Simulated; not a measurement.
Neutral germanium, 32 electrons, occupied as [Ar] 3d10 4s1.75 4p2 5p0.25 (fractional occupations, a model configuration). Method: Dirac Kohn-Sham, B86b exchange with PBE correlation, spin-unpolarised, spherical densities, finite nucleus; open shells are shared between the two j in proportion to 2j + 1; Fermi nuclear charge, rms radius 4.0742 fm; computed with a radial shooting solver on a logarithmic mesh with Libxc functionals.

Spin-orbit splittings of the eigenvalues, e(l+1/2) - e(l-1/2), with zeta = 2 splitting/(2l+1) and mean radii in bohr:

shell  occ.  splitting (eV)   zeta (eV)  <r> j=l-1/2  <r> j=l+1/2
2p        6           31.88       21.26       0.1812       0.1848
3p        6           4.277       2.852       0.6397       0.6504
3d       10          0.5854      0.2342       0.7326       0.7379
4p        2          0.2049      0.1366        2.736        2.787
4d        0      0.00008291  0.00003317        16.91        16.92
5p     0.25        0.004914    0.003276        13.48        13.58

Run time: the calculation behind this took 0.28 s of wall time on one thread of Arm Neoverse N1. The host was shared with other jobs.
